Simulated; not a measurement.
Reactions of `COB(C)[SeH]`.

Isolated molecules relaxed with PBE0-D4/def2-TZVP; ΔE leaves out vibrations. CBS: MP2 limit from def2 TZ/QZ plus the TZ coupled-cluster correction, frozen cores. This one scheme is used for every species. DFT in def2-TZVPP. Triplets are unrestricted, without spin–orbit coupling. Elements past krypton have def2 core potentials. For Br, In, Se outer-core shells are correlated without core-valence functions, which leaves a few kJ/mol of doubt a bond. Scalar relativity is left out up to krypton. One conformer a species, not always the lowest.

```tsv
reaction	r2SCAN-D4 (kcal/mol)	ωB97M-V (kcal/mol)	B2PLYP (kcal/mol)	HF/CBS(def2) (kcal/mol)
`COB(C)[SeH]` + `[CH3][In]([Cl])[Br]` → `COB(C)Br` + `[CH3][In]([Cl])[SeH]`	0.5	0.4	0.2	1.7
`COB(C)[SeH]` + `OC(O)(F)[SiH3]` → `OC(F)([SiH3])[SeH]` + `COB(C)O`	-10.4	-11.0	-11.4	-9.6
`COB(C)[SeH]` → `[CH2]` (triplet) + `CB(O)[SeH]`	87.9	93.8	91.1	59.0
`COB(C)[SeH]` + `[SeH][SiH]([SeH])[SeH]` → `CBOC` + `[SeH][Si]([SeH])([SeH])[SeH]`	1.2	0.4	0.6	1.8
`COB(C)[SeH]` + `COB(N)O` → `NB(O)[SeH]` + `COB(C)OC`	2.3	1.7	1.8	1.3
`COB(C)[SeH]` + `O[SiH3]` → `COB(C)O[SiH3]` + H₂Se	-15.4	-16.6	-16.3	-20.9
`COB(C)[SeH]` + `C[O][AlH][SH]` → `C[O][AlH][SeH]` + `COB(C)S`	-3.0	-3.0	-2.9	-3.6
`COB(C)[SeH]` + CH₃NH₂ → `NC[SeH]` + `CBOC`	27.7	26.3	25.8	24.9
`COB(C)[SeH]` + `O[SiH2]CS` → `CB(O)[SeH]` + `CO[SiH2]CS`	2.7	2.4	2.1	0.6
```

Q: Give the CCSD(T)/CBS values in the same order. (Estimate.)

A: The calculation gave: 0.5, -10.8, 93.2, 0.7, 2.5, -14.8, -2.5, 27.3, 3.1 kcal/mol.

Largest T1 diagnostic: 0.013, for `OC(O)(F)[SiH3]`.

Wall times of runs on species here (3 to 15 atoms): PBE0-D4/def2-TZVPP single point (25 runs), 0.5 to 17 s each on 2 to 4 threads, plus one NVIDIA H100 GPU for 3 of the runs; PBE0-D4/def2-TZVP vibrational analysis (19 runs), 1.9 s to 5.1 min each on 2 to 4 threads, plus one NVIDIA H100 GPU for one of the runs. They ran on various AMD EPYC, Arm Neoverse and Intel Xeon processors (where recorded). Some hosts and some GPUs were shared, so the times are rough. The program was a development build.
